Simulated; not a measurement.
Consider the cleavage of the Ga–Ga bond: `[GaH2][GaH2]` + `OCC(F)(F)F` → `FC(F)(F)C[O][GaH2]` + `[GaH3]`.

Gas-phase electronic energies from the program, PBE0-D4/def2-TZVP geometries. CBS: MP2 limit from def2 TZ/QZ plus the TZ coupled-cluster correction, frozen cores. Functionals use def2-TZVPP. For Ga outer-core shells are correlated without core-valence functions, which leaves a few kJ/mol of doubt a bond. Scalar relativity is left out up to krypton. One conformer a species, not always the lowest.

`[GaH2][GaH2]`:

Cartesian coordinates in Å:
```
Ga 0.991 -0.463 0.562
Ga -0.991 0.462 -0.562
H 1.038 -0.695 2.122
H 2.296 -0.859 -0.231
H -1.187 2.013 -0.772
H -2.147 -0.457 -1.119
```

`OCC(F)(F)F`:

```xyz
9

O     0.217    1.470   -0.636
C     0.003    0.579    0.415
C     0.101   -0.866   -0.030
F     1.307   -1.176   -0.505
F    -0.790   -1.125   -1.003
F    -0.163   -1.689    0.991
H    -0.479    1.353   -1.289
H     0.779    0.752    1.162
H    -0.976    0.703    0.895
```

`FC(F)(F)C[O][GaH2]`:

```xyz
11

F    -1.700    1.190    1.005
C    -1.198   -0.024    0.781
F    -2.162   -0.919    1.027
F    -0.223   -0.222    1.690
C    -0.664   -0.183   -0.629
O     0.379    0.695   -0.865
Ga    2.079    0.317   -0.404
H    -0.388   -1.242   -0.736
H    -1.495    0.021   -1.313
H     3.014    1.553   -0.479
H     2.358   -1.183   -0.077
```

`[GaH3]`:

Z-matrix (Å, degrees):
```
Ga
H 1 1.568
H 1 1.568 2 120.0
H 1 1.568 2 120.0 3 -179.9
```

| level | ΔE (kcal/mol) |
| --- | --- |
| CAM-B3LYP-D4 | -9.9 |
| r2SCAN | -8.1 |
| LC-ωPBE | -8.2 |
| MP2/CBS(def2) | -9.2 |

**Question.** What does CCSD(T)/CBS give? (Estimate.)

**Answer.** The program gave: -7.8 kcal/mol. The listed levels differ from it by -2.1, -0.3, -0.4, -1.4 kcal/mol.

Largest T1 diagnostic among the species: 0.014.

From r2SCAN to r2SCAN0 (25 % exact exchange), in def2-TZVPP and without D4, ΔE moves by +0.8 kcal/mol. Leaving LDA and LC-ωPBE aside and taking each functional with its dispersion term where it has one, the values, not all of them listed here, spread over 5.2 kcal/mol, from B97M-V to HSE06-D4. LDA lies −1.7 kcal/mol from PBE without D4.

CCSD(T)/CBS has its own doubt, a few kJ/mol and more with outer-core shells, so smaller differences from it don't rank the levels.

Wall-clock times of runs on species here (4 to 11 atoms): HSE06-D4/def2-TZVPP single point, 1 s on 2 threads; CAM-B3LYP-D4/def2-TZVPP single point (4 runs), 0.8 to 5 s each on 2 to 4 threads; LC-wPBE/def2-TZVPP single point (3 runs), 0.75 to 3.8 s each on 2 to 4 threads; B97M-V/def2-TZVPP single point (4 runs), 2 to 14 s each on 2 to 4 threads; PBE0-D4/def2-TZVP relaxation (4 runs), 2.3 s to 2 min each on 2 to 4 threads; PBE0-D4/def2-TZVP vibrational analysis (4 runs), 14 s to 4.6 min each on 2 to 4 threads. They ran on AMD EPYC 9R45 or Arm Neoverse V2 (where recorded). Some hosts were shared with other jobs. The program was a development build.
